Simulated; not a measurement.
The numbers below are computed, except where a source is named.
Valence configurations of Cf II (all share [Rn]). Code: a radial shooting solver on a logarithmic mesh with Libxc functionals. Model: Dirac Kohn-Sham, PBEsol, spin-unpolarised, spherical densities, point nucleus; open shells fill j = l - 1/2 first. Order these by energy: 5f9 7s1 7p1; 5f10 7p1; 5f8 6d2 7s1; 5f11; 5f10 7s1; 5f9 7s1.5 7p0.5; 5f10.5 7s0.5; 5f9 6d1 7s1; 5f9 6d0.5 7s1.5; 5f10 7s0.5 7p0.5.

Answer. From the lowest, in eV above it: 5f10 7s1 0.000; 5f10.5 7s0.5 0.254; 5f11 1.271; 5f10 7s0.5 7p0.5 1.741; 5f9 6d0.5 7s1.5 3.127; 5f10 7p1 3.490; 5f9 6d1 7s1 4.109; 5f9 7s1.5 7p0.5 4.185; 5f9 7s1 7p1 6.169; 5f8 6d2 7s1 10.919. NIST lists [Rn] 5f10 7s1 as the ground configuration; this level of theory agrees among the configurations tried. The energies are those of spherical spin-averaged densities, not of single terms.

Run times: 10 timed runs behind this took 0.17 to 0.21 s of wall time each (median 0.19 s), on one thread (processor not recorded).
